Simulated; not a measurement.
La+, configuration [Xe] 5d1 6s1 (not the ground configuration). Method: scalar-relativistic Kohn-Sham, HCTH/407, spin-polarised, spherical densities, finite nucleus; open shells are filled with parallel spins first (spin-orbit coupling, left out, can overturn this in heavy ions); Fermi nuclear charge, rms radius 4.855 fm; computed with a radial shooting solver on a logarithmic mesh with Libxc functionals.

Local quantities along the radius. ELF = 1/(1 + alpha^2) is the electron localisation function; alpha = (tau - tau_W)/tau_unif compares the Pauli kinetic energy density with that of the uniform gas (summed over spins); s = |grad rho|/(2 (3 pi^2)^(1/3) rho^(4/3)) is the reduced gradient; r v_xc is r times the local exchange-correlation potential of spin up (hartree bohr). tau is taken from the large components.

| r (bohr) | ELF | alpha | s | r v_xc |
|---|---|---|---|---|
| 0.0008791 | 0.999 | 0.02394 | 0.8628 | -0.05020 |
| 0.001191 | 0.999 | 0.02398 | 0.7411 | -0.06487 |
| 0.001615 | 0.999 | 0.02472 | 0.6532 | -0.08707 |
| 0.002188 | 0.999 | 0.02641 | 0.5922 | -0.1165 |
| 0.002966 | 0.999 | 0.02950 | 0.5530 | -0.1538 |
| 0.00402 | 0.999 | 0.03481 | 0.5325 | -0.1999 |
| 0.005448 | 0.998 | 0.04407 | 0.5293 | -0.2554 |
| 0.007383 | 0.996 | 0.06099 | 0.5436 | -0.3193 |
| 0.01001 | 0.991 | 0.09459 | 0.5771 | -0.3887 |
| 0.01356 | 0.972 | 0.1688 | 0.6310 | -0.4565 |
| 0.01838 | 0.891 | 0.3503 | 0.6967 | -0.5100 |
| 0.02491 | 0.618 | 0.7854 | 0.7211 | -0.5335 |
| 0.03376 | 0.342 | 1.387 | 0.5757 | -0.5598 |
| 0.04575 | 0.401 | 1.223 | 0.3302 | -0.6766 |
| 0.062 | 0.669 | 0.7027 | 0.2964 | -0.8169 |
| 0.08403 | 0.736 | 0.5982 | 0.4216 | -0.9337 |
| 0.113 | 0.486 | 1.029 | 0.5045 | -0.9526 |
| 0.1531 | 0.351 | 1.359 | 0.2906 | -1.017 |
| 0.2075 | 0.669 | 0.7040 | 0.2537 | -1.203 |
| 0.2812 | 0.729 | 0.6103 | 0.5117 | -1.274 |
| 0.3811 | 0.249 | 1.738 | 0.6364 | -1.033 |
| 0.5166 | 0.482 | 1.037 | 0.1745 | -1.198 |
| 0.7001 | 0.763 | 0.5576 | 0.4253 | -1.374 |
| 0.9488 | 0.421 | 1.173 | 0.7285 | -1.159 |
| 1.286 | 0.343 | 1.383 | 0.4997 | -1.043 |
| 1.743 | 0.741 | 0.5907 | 0.6161 | -1.126 |
| 2.362 | 0.507 | 0.9861 | 1.085 | -0.9565 |
| 3.201 | 0.262 | 1.680 | 1.256 | -0.8007 |
| 4.338 | 0.503 | 0.9935 | 1.722 | -0.7040 |
| 5.879 | 0.519 | 0.9632 | 3.577 | -0.3445 |
| 7.968 | 0.179 | 2.139 | 9.136 | -0.5229 |
| 10.8 | 0.007 | 12.05 | 38.53 | -0.3355 |

On this mesh the ELF has minima near r = 0.039, 0.13, 0.44, 1.1, 3.2 bohr, which separate the shells, and maxima near 0.072 (0.74), 0.24 (0.75), 0.70 (0.76), 1.7 (0.74), 5.1 (0.57).

Cost: the run behind this needed 0.6 s of wall time on one thread (processor not recorded).
